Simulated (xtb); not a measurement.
Species: [Sc(F)(OH)2] (charge 0, multiplicity 1).

### Question
Give a relaxed geometry from GFN2-xTB (xtb).

### Answer
This is not unique; one that fits is the end point of this relaxation (other conformers can exist).
Z-matrix (Å, degrees):
```
Sc
O 1 1.7853
H 2 0.9572 1 169.22
F 1 1.7854 2 118.00 3 -176.99
O 1 1.7866 2 123.92 3 3.28
H 5 0.9574 1 167.10 2 -1.42
```
